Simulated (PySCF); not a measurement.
**Electron correlation in La⁺ (lanthanum, charge +1)**

[Xe] 5d1 6s1, high-spin 3D determinant (an excited configuration). Calculation: PySCF 2.14, in x2c-TZVPPall (11s7p7d3f1g, 97 functions); the spin-free X2C one-electron Hamiltonian (Gaussian nucleus). Frozen: [Kr] 4d10; 10 electrons correlated.

```json
{"level": "CCSD", "correlation energy (mhartree)": "-196.25"}
{"level": "(T)", "correlation energy (mhartree)": "-5.90"}
{"level": "CCSD(T)", "correlation energy (mhartree)": "-202.15"}
```

Diagnostics: T1 = 0.056, D1 = 0.2481, largest double amplitude 0.038.

Spin-orbit coupling, absent here, splits the open shell strongly. T1 exceeds 0.03, a sign that the reference determinant is poor.

Cost of the coupled-cluster step: roughly 29 core-seconds, for 10 correlated electrons.
